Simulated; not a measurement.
Lu, 71 electrons, occupied as [Kr] 4d10 4f14 5s2 5p5.5 5d1 6s2 5f0.5 (fractional occupations, a model configuration).

Method: Dirac Kohn-Sham, PBE, spin-unpolarised, spherical densities, point nucleus; open shells fill j = l - 1/2 first; computed with a radial shooting solver on a logarithmic mesh with Libxc functionals.

Energy parts (hartree):
total: -14580.5118
kinetic: 16256.9657
electron-nucleus: -36251.3435
Hartree: 5715.8117
exchange-correlation: -301.9457

Orbitals (lengths in bohr, moments of r in powers of bohr; r(max) is where P^2 peaks; r(90%) holds 90 % of the orbital's charge):
orbital,occ.,eigenvalue (hartree),r(90%),<1/r>,<r^4>,r(max)
1s1/2,2,-2321.446,0.0351,82.25,7.069e-07,0.01213
2s1/2,2,-395.0649,0.127,19.89,0.0001076,0.06948
2p1/2,2,-377.0419,0.112,19.86,0.00006533,0.05193
2p3/2,4,-335.9695,0.122,16.96,0.00009203,0.05845
3s1/2,2,-89.66477,0.312,7.294,0.004023,0.1959
3p1/2,2,-81.70166,0.304,7.208,0.003580,0.1838
3p3/2,4,-72.94085,0.324,6.463,0.004618,0.1973
3d3/2,4,-59.44351,0.296,6.352,0.003187,0.1552
3d5/2,6,-57.53103,0.301,6.173,0.003446,0.1589
4s1/2,2,-17.99600,0.687,3.054,0.09705,0.4465
4p1/2,2,-14.75505,0.706,2.943,0.1077,0.4475
4p3/2,4,-12.76265,0.754,2.683,0.1397,0.4762
4d3/2,4,-7.43948,0.814,2.462,0.1888,0.4759
4d5/2,6,-7.07585,0.831,2.398,0.2055,0.4851
5s1/2,2,-2.41689,1.69,1.146,3.523,1.043
5p1/2,2,-1.51692,1.92,1.012,5.925,1.132
5p3/2,3.5,-1.25960,2.09,0.9211,8.285,1.219
4f5/2,6,-0.56582,1.22,1.849,1.319,0.4661
4f7/2,8,-0.50968,1.25,1.817,1.492,0.4714
6s1/2,2,-0.26989,4.96,0.3722,260.3,2.922
5d3/2,1,-0.19896,3.93,0.5478,105.8,1.719
5f5/2,0.5,-0.01039,35.5,0.04005,732900,26.78

The highest occupied level is 5f5/2 at -0.283 eV. Summed over all electrons, <r^2> = 446.3 bohr^2, which gives a Langevin (diamagnetic) susceptibility term of -353 x 10^-6 cm^3/mol.

Empty levels of this run are not shown, since the potential may be unsettled where no density lies.

Cost: the run behind this took 0.74 s of wall time on one thread of Arm Neoverse N1. The host was shared, so the time is rough.
